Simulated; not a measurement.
[Cu(dth)(H2O)2]2+ (C4H14CuO2S2²⁺). The state is a doublet with charge 2. Geometry PBE-D4/def2-SVP, basis def2-TZVP.

```csv
atom,x (Å),y (Å),z (Å)
Cu1,-0.382,0.809,-0.833
S2,-1.440,-0.723,0.582
C3,-1.694,-2.155,-0.513
C4,-0.068,-1.246,1.693
C5,1.272,-1.349,0.989
S6,1.698,0.147,0.003
C7,2.040,1.421,1.259
H8,-2.174,-2.956,0.087
H9,-2.395,-1.821,-1.302
H10,-0.752,-2.521,-0.963
H11,-0.366,-2.215,2.149
H12,-0.074,-0.494,2.508
H13,1.315,-2.181,0.256
H14,2.102,-1.514,1.709
H15,1.243,1.492,2.023
H16,2.137,2.377,0.711
H17,3.011,1.172,1.733
O18,0.529,2.339,-1.840
H19,1.297,2.255,-2.443
H20,0.135,3.219,-2.010
O21,-2.165,1.151,-1.767
H22,-2.259,1.419,-2.704
H23,-3.012,1.372,-1.327
```

```csv
run,HOMO (eV),LUMO (eV)
A,-17.81,-10.16
B,-15.22,-11.99
C,-13.72,-12.98
D,-14.07,-12.88
E,-16.51,-11.04
```

LC-ωPBE has ω = 0.4 bohr⁻¹.

HOMO and LUMO are taken over both spins.

**Question.** The runs used CAM-B3LYP, LC-ωPBE, PBE, PBE0, r2SCAN. Estimate which is which.

**Answer.** A LC-ωPBE (range-separated); B PBE0 (25 % exact exchange); C PBE (0 % exact exchange); D r2SCAN (0 % exact exchange); E CAM-B3LYP (range-separated). Exact exchange lowers occupied and raises empty levels; among semilocal functionals meta-GGAs tend to open the gap a little, and such runs are hard to tell apart. The gap grows from 0.74 eV (PBE) to 7.65 eV (LC-ωPBE).

Time and hardware: 5 timed runs behind this (inputs of 23 atoms) needed 15 to 57 s of wall time each (median 27 s), on 4 threads of Intel Xeon Platinum 8488C. For example: PBE-D4/def2-TZVP single point, 15 s; LC-wPBE/def2-TZVP single point, 24 s. This isn't a like-for-like benchmark. The hosts were shared, so the times are rough. The program was a development build.
